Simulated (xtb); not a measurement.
HO (SMILES [OH-]), charge -1, singlet, from a rough starting geometry.

Here is a job for xtb.
```
$ xtb mol.xyz --gfn 2 --chrg -1 --opt vtight --json

# file mol.xyz
2

O     -0.05183539     0.37744868     0.31595730
H      0.04203115    -0.36711116    -0.28025261
```

Task: What does this run give for the total energy at the end of the optimisation, HOMO-LUMO gap?

Result: 
```json
{
  "total_energy_at_the_end_of_the_optimisation": "-4.6817 Eh",
  "HOMO-LUMO gap": "13.21 eV"
}
```
